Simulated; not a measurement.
Polarisabilities and homonuclear dispersion coefficients (atomic units). Level of theory: scalar-relativistic Kohn-Sham, exchange-only LDA, spin-polarised, spherical densities, finite nucleus; open shells are filled with parallel spins first (spin-orbit coupling, left out, can overturn this in heavy ions); Fermi nuclear charge, rms radius of each element as measured or else 0.836 A^(1/3) + 0.57 fm (a radial shooting solver on a logarithmic mesh with Libxc functionals). Response by self-consistent Sternheimer equations with the Hartree and adiabatic exchange-only LDA kernel, the relativistic mass of each level held fixed and spin-orbit coupling left out. For heavy and open-shell atoms this level of theory can miss by tens of per cent. "Uncoupled" leaves out the induced potential. Quadrupole and octupole values are given only where no p, d or f shell is open.

species      configuration  alpha1 (bohr^3)  alpha1, uncoupled  alpha2 (bohr^5)  alpha3 (bohr^7)     C6     C8  recommended alpha1
Dy+          [Xe] 4f10 6s1            68.35              111.9                -                -  567.0      -                   -
Si+           [Ne] 3s2 3p1            19.72              32.65                -                -  105.1      -                   -
Tm2+             [Xe] 4f13            8.535              22.24                -                -  40.63      -                   -
Pd+               [Kr] 4d9            13.14              20.92                -                -  81.39      -                   -
Hs+      [Rn] 5f14 6d5 7s2            29.35              58.73                -                -  317.5      -                   -
Co+               [Ar] 3d8            11.80              16.26                -                -  42.57      -                   -
Au2+         [Xe] 4f14 5d9            9.233              15.36                -                -  61.20      -                   -
Rn                    [Rn]            38.18              65.27            350.0             7062  477.7  22400            35 +/- 2
C             [He] 2s2 2p2            14.87              19.54                -                -  61.78      -        11.3 +/- 0.4

Recommended values: Schwerdtfeger and Nagle, table of static dipole polarisabilities (2023 update), measured or computed.

Cost: 9 timed runs behind this took 0.19 to 2 s of wall time each (median 1.2 s), on one thread (processor not recorded).
